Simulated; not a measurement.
Polarisabilities and homonuclear dispersion coefficients (atomic units). Method: scalar-relativistic Kohn-Sham, exchange-only LDA, spin-polarised, spherical densities, finite nucleus; Fermi nuclear charge, rms radius of each element as measured or else 0.836 A^(1/3) + 0.57 fm; computed with a radial shooting solver on a logarithmic mesh with Libxc functionals. Response by self-consistent Sternheimer equations with the Hartree and adiabatic exchange-only LDA kernel, the relativistic mass of each level held fixed and spin-orbit coupling left out. "Uncoupled" leaves out the induced potential. Quadrupole and octupole values are given only where no p, d or f shell is open.

species,configuration,alpha1 (bohr^3),"alpha1, uncoupled",alpha2 (bohr^5),alpha3 (bohr^7),C6,C8,recommended alpha1
Ne,[Ne],3.267,3.757,10.98,80.27,8.006,130.5,2.6611 +/- 3e-05
Mg2+,[Ne],0.5229,0.5946,0.6266,1.354,0.6379,3.891,-
Al3+,[Ne],0.2867,0.3234,0.2490,0.3733,0.2694,1.200,-
Si4+,[Ne],0.1728,0.1936,0.1147,0.1274,0.1294,0.4428,-
P5+,[Ne],0.1113,0.1239,0.05854,0.05034,0.06814,0.1853,-
S6+,[Ne],0.07531,0.08328,0.03222,0.02214,0.03844,0.08522,-
Cl7+,[Ne],0.05294,0.05822,0.01881,0.01058,0.02290,0.04224,-
Ar8+,[Ne],0.03838,0.04200,0.01151,0.005408,0.01426,0.02224,-

Recommended values: Schwerdtfeger and Nagle, table of static dipole polarisabilities (2023 update), measured or computed.

Run times: 8 timed runs behind this took 0.31 to 0.33 s of wall time each (median 0.32 s), on one thread (processor not recorded).
